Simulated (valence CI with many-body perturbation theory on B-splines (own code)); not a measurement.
## Forbidden lines of No XXI

Method: relativistic CI+MBPT: four valence electrons over a frozen Dirac-Fock core [Xe] 4f14 5d10, a basis of 7 s, 7 p, 7 d, 7 f, 4 g, 2 h functions for each j, with the one-electron correlation potential Σ1 (screened to all orders), the two-electron term Σ2, the three-electron term Σ3, Breit, model QED; selected single and double excitations, second order for the rest, scaled by the run's own slope (own B-spline code, finite nucleus).

No measured levels were compared; by estimate terms of the open shell hold to a few per cent of their energy, and close levels can change places; configurations with another count of f electrons can be misplaced by thousands of cm⁻¹.

Lines 1 to 50 of 67 in falling wavelength, among levels below 416950 cm⁻¹, chosen from the decays that carry over 1 % of a level's rate. Wavelengths and rates use the calculated energies, so an error of 2000 cm⁻¹ moves a line at 911.0 nm by 18 % and its rate by three times that or more. Electric multipoles are in the length gauge, E1 and E2 with the static RPA response of the core. Weak lines are less certain than strong ones. Lines between different terms over intervals too small for the method are left out, as are lines whose strength nearly cancels. Where a level lies close to another of its J and parity, the split of strength between their lines is uncertain.

Levels are named by their leading jj configuration (3d3/2^4 stands for four electrons in 3d with j = 3/2), which in mixed levels can hold well under half, so a name can repeat and another be missing. Letters in brackets count levels of one name in rising energy.

```tsv
λ vac (nm)	Upper	Lower	Type	A (s⁻¹)	Branch %
1223	(5f5/2 5f7/2 6s^2) J=1	(5f5/2 5f7/2 6s^2) J=2	M1	5.52e+00	3.4
911.0	(5f5/2^2 6s^2) J=2	(5f5/2^2 6s^2) J=4	E2	9.26e-04	100.0
892.8	(5f5/2^2 5f7/2 6s) J=8 [a]	(5f5/2^2 5f7/2 6s) J=7 [a]	M1	4.04e+01	100.0
761.5	(5f5/2^2 5f7/2 6s) J=8 [b]	(5f5/2^2 5f7/2 6s) J=7 [b]	M1	3.24e+01	7.5
635.3	(5f5/2 5f7/2^2 6s) J=8 [a]	(5f5/2 5f7/2^2 6s) J=7 [a]	M1	3.03e+01	5.0
582.9	(5f5/2 5f7/2 6s^2) J=2	(5f5/2 5f7/2 6s^2) J=3	M1	3.44e+01	8.5
539.6	(5f5/2 5f7/2 6s^2) J=1	(5f5/2^2 6s^2) J=0	M1	9.51e+01	58.3
522.9	(5f5/2 5f7/2 6s^2) J=6	(5f5/2 5f7/2 6s^2) J=5	M1	1.08e+02	100.0
467.5	(5f5/2 5f7/2^2 6s) J=9	(5f5/2^2 5f7/2 6s) J=8 [b]	M1	9.79e+01	39.2
428.4	(5f7/2^2 6s^2) J=6	(5f5/2 5f7/2 6s^2) J=6	M1	8.69e+01	13.8
421.1	(5f5/2^2 5f7/2 6s) J=8 [b]	(5f5/2^2 5f7/2 6s) J=8 [a]	M1	1.73e+02	40.2
403.3	(5f7/2 6s^2 6p1/2) J=3	(5f5/2 6s^2 6p1/2) J=2	M1	1.74e+02	17.3
402.1	(5f5/2 5f7/2 6s^2) J=3	(5f5/2^2 6s^2) J=2	M1	3.02e+02	94.1
396.4	(5f7/2^2 6s^2) J=2	(5f5/2 5f7/2 6s^2) J=1	M1	1.15e+02	14.2
389.5	(5f5/2 5f7/2^2 6s) J=8 [a]	(5f5/2^2 5f7/2 6s) J=8 [b]	M1	1.13e+02	18.6
344.4	(5f5/2 5f7/2 6s^2) J=5	(5f5/2^2 6s^2) J=4	M1	5.40e+02	100.0
315.7	(5f5/2^2 6s^2) J=0	(5f5/2^2 6s^2) J=2	E2	7.08e-01	100.0
312.4	(5f7/2^2 6s^2) J=4	(5f5/2 5f7/2 6s^2) J=3	M1	3.81e+02	49.7
310.0	(5f7/2^2 6s^2) J=4	(5f5/2 5f7/2 6s^2) J=4	M1	3.25e+02	42.4
300.2	(5f5/2 5f7/2^2 6s) J=8 [a]	(5f5/2^2 5f7/2 6s) J=7 [c]	M1	3.05e+02	50.4
299.3	(5f7/2^2 6s^2) J=2	(5f5/2 5f7/2 6s^2) J=2	M1	4.61e+02	56.6
292.7	(5f5/2 5f7/2^2 6s) J=8 [b]	(5f5/2^2 5f7/2 6s) J=8 [b]	M1	1.67e+02	24.8
292.4	(5f5/2 5f7/2^2 6s) J=7 [a]	(5f5/2^2 5f7/2 6s) J=6 [b]	M1	2.96e+02	1.2
286.1	(5f5/2^2 5f7/2 6s) J=8 [b]	(5f5/2^2 5f7/2 6s) J=7 [a]	M1	2.24e+02	52.0
280.9	(5f5/2 5f7/2 6s^2) J=4	(5f5/2^2 6s^2) J=4	M1	1.92e+02	99.3
279.0	(5f5/2 5f7/2 6s^2) J=3	(5f5/2^2 6s^2) J=4	M1	1.90e+01	5.9
276.2	(5f7/2 6s^2 6p1/2) J=3	(5f5/2 6s^2 6p1/2) J=3	M1	2.64e+01	2.6
257.7	(5f5/2 5f7/2^2 6s) J=8 [a]	(5f5/2^2 5f7/2 6s) J=7 [b]	M1	1.46e+01	2.4
257.6	(5f7/2^2 6s^2) J=4	(5f5/2 5f7/2 6s^2) J=5	M1	5.31e+01	6.9
244.9	(5f7/2 6s^2 6p1/2) J=4	(5f5/2 6s^2 6p1/2) J=3	M1	8.03e+02	47.3
239.2	(5f5/2 5f7/2^2 6s) J=8 [b]	(5f5/2^2 5f7/2 6s) J=7 [c]	M1	1.70e+02	25.3
238.0	(5f5/2 5f7/2 6s^2) J=2	(5f5/2^2 6s^2) J=2	M1	3.70e+02	91.5
235.5	(5f7/2^2 6s^2) J=6	(5f5/2 5f7/2 6s^2) J=5	M1	5.45e+02	86.2
221.6	(5f5/2 5f7/2^2 6s) J=9	(5f5/2^2 5f7/2 6s) J=8 [a]	M1	1.51e+02	60.7
211.4	(5f5/2 5f7/2^2 6s) J=8 [b]	(5f5/2^2 5f7/2 6s) J=7 [b]	M1	3.30e+02	49.1
205.3	(5f5/2 6s^2 6p1/2) J=2	(5f7/2^2 6s^2) J=2	M1	1.03e+01	1.1
202.3	(5f5/2 5f7/2^2 6s) J=8 [a]	(5f5/2^2 5f7/2 6s) J=8 [a]	M1	3.49e+01	5.8
199.2	(5f5/2 5f7/2 6s^2) J=1	(5f5/2^2 6s^2) J=2	M1	6.15e+01	37.7
197.8	(5f7/2^2 6s^2) J=2	(5f5/2 5f7/2 6s^2) J=3	M1	2.28e+02	28.1
165.0	(5f5/2 5f7/2^2 6s) J=8 [a]	(5f5/2^2 5f7/2 6s) J=7 [a]	M1	1.06e+02	17.6
156.9	(5f7/2^2 6s^2) J=0	(5f5/2 5f7/2 6s^2) J=1	M1	2.39e+03	98.8
147.4	(5f7/2^2 6s^2) J=4	(5f5/2^2 6s^2) J=4	M1	7.68e+00	1.0
136.1	(5f7/2 6s^2 6p1/2) J=3	(5f7/2^2 6s^2) J=2	M1	3.96e+01	3.9
113.8	(5f5/2 6s^2 6p1/2) J=3	(5f5/2 5f7/2 6s^2) J=3	M1	7.42e+00	1.4
113.5	(5f5/2 6s^2 6p1/2) J=3	(5f5/2 5f7/2 6s^2) J=4	M1	1.64e+01	3.0
108.6	(5f7/2 6s^2 6p1/2) J=3	(5f7/2^2 6s^2) J=4	M1	1.97e+01	2.0
108.2	(5f5/2 6s^2 6p1/2) J=2	(5f5/2^2 6s^2) J=0	E2	2.02e+01	2.2
107.5	(5f7/2 6s^2 6p1/2) J=4	(5f7/2^2 6s^2) J=6	E2	2.48e+01	1.5
101.3	(5f7/2 6s^2 6p1/2) J=3	(5f5/2 5f7/2 6s^2) J=1	E2	3.67e+01	3.6
93.55	(5f7/2 6s^2 6p1/2) J=3	(5f5/2 5f7/2 6s^2) J=2	E2	7.22e+01	7.2
```

Timing: the calculation behind this needed 5.4 min of wall time on one thread of Intel Xeon at 2.3 GHz. The host was shared, so the time is rough.
